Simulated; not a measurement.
`C[NH][InH][OH]` + `NB(F)[SiH2]Cl` → `CNB(F)[SiH2]Cl` + `[NH2][InH][OH]`  (substitution at a C–N bond)

Calculated with an electronic-structure code (gas phase, PBE0-D4/def2-TZVP geometries, no zero-point term in ΔE). CCSD(T)/CBS adds triple-zeta CCSD(T) − MP2 to the extrapolated MP2 energy (def2 sets, frozen cores). DFT in def2-TZVPP. Elements past krypton have def2 core potentials. For In outer-core shells are correlated without core-valence functions, which leaves a few kJ/mol of doubt a bond. Each species was taken in one conformer, which may not be the lowest.

(1) Is it downhill or uphill in electronic energy at CCSD(T)/CBS, and by how much? (An estimate is asked.)

(2) What do these levels give: B2PLYP, PBE0, HF/def2-TZVPP, MP2/def2-TZVPP, MP2/def2-QZVPP, MP2/CBS(def2)? (Estimate.)

Largest T1 diagnostic among the species: 0.016.

Results:

(1) Computed: Downhill: ΔE = -15.3 kJ/mol.

(2) The calculation gave: B2PLYP -14.9, PBE0 -15.4, HF/def2-TZVPP -13.9, MP2/def2-TZVPP -15.1, MP2/def2-QZVPP -15.5, MP2/CBS(def2) -15.6 kJ/mol.

Wall-clock times of runs on species here: CCSD(T)/def2-TZVPP single point (4 runs), 2.1 s to 4 min each. They ran on 2 to 4 threads of various AMD EPYC and Arm Neoverse processors, plus one NVIDIA H100 GPU for 2 of the runs. Shared hosts and GPUs; development build.
